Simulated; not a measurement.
Reactions of `[OH][Zn][N]([SiH3])[SiH3]`.

Computed with an electronic-structure code on PBE0-D4/def2-TZVP structures; ΔE is electronic, products minus reactants. CCSD(T)/CBS adds triple-zeta CCSD(T) − MP2 to the extrapolated MP2 energy (def2 sets, frozen cores). This one scheme is used for every species. def2 core potentials past Kr. For Br, Mg, Te outer-core shells are correlated without core-valence functions, which leaves a few kJ/mol of doubt a bond. Scalar relativity is left out up to krypton. Each species was taken in one conformer, which may not be the lowest.

| reaction | CCSD/CBS(def2) (kJ/mol) |
| --- | --- |
| `[OH][Zn][N]([SiH3])[SiH3]` + `O[SiH3]` → `[OH][Zn][O][SiH3]` + `[SiH3]N[SiH3]` | -22 |
| `[OH][Zn][N]([SiH3])[SiH3]` + `[SiH3]N[SiH3]` → `[SiH3][N]([SiH3])[Zn][N]([SiH3])[SiH3]` + H₂O | -6 |
| `[OH][Zn][N]([SiH3])[SiH3]` + H₂ → `[SiH3][N]([SiH3])[ZnH]` + H₂O | 9 |
| `[OH][Zn][N]([SiH3])[SiH3]` + `C=C(C)[SiH2]F` → `C=[C](C)[Zn][OH]` + `F[SiH2]N([SiH3])[SiH3]` | -23 |
| `[OH][Zn][N]([SiH3])[SiH3]` + `F[Si](Cl)(Br)Br` → `[SiH3][N]([SiH3])[Zn][Cl]` + `O[Si](F)(Br)Br` | -118 |
| `[OH][Zn][N]([SiH3])[SiH3]` + `[SiH]N([SiH3])[SiH3]` → `[SiH3][N]([SiH3])[Zn][N]([SiH3])[SiH3]` + `O[SiH]` | -23 |
| `[OH][Zn][N]([SiH3])[SiH3]` + `C[S][Mg][OH]` → `C[S][Zn][OH]` + `[OH][Mg][N]([SiH3])[SiH3]` | -29 |
| `[OH][Zn][N]([SiH3])[SiH3]` + H₂S → `[OH][Zn][SH]` + `[SiH3]N[SiH3]` | -59 |
| `[OH][Zn][N]([SiH3])[SiH3]` + `NB(O)[TeH]` → `[NH2][Zn][N]([SiH3])[SiH3]` + `OB(O)[TeH]` | 3 |
| `[OH][Zn][N]([SiH3])[SiH3]` + H–F → `[F][Zn][N]([SiH3])[SiH3]` + H₂O | -34 |

**Question.** Give the CCSD(T)/CBS values in the same order. (Best estimate.)

**Answer.** Computed: -18, -9, 13, -24, -113, -22, -29, -55, 1, -31 kJ/mol.

Largest T1 diagnostic: 0.016, for `[OH][Zn][O][SiH3]`.

Wall times of runs on species here (2 to 19 atoms): PBE0-D4/def2-TZVP relaxation (26 runs), 0.15 s to 2.8 min each on 2 to 4 threads, plus one NVIDIA H100 GPU for 2 of the runs; PBE0-D4/def2-TZVP vibrational analysis (23 runs), 0.15 s to 5.3 min each on 2 to 4 threads, plus one NVIDIA H100 GPU for one of the runs. They ran on various AMD EPYC, Arm Neoverse and Intel Xeon processors (where recorded). Some hosts and some GPUs were shared with other jobs. The program was a development build.
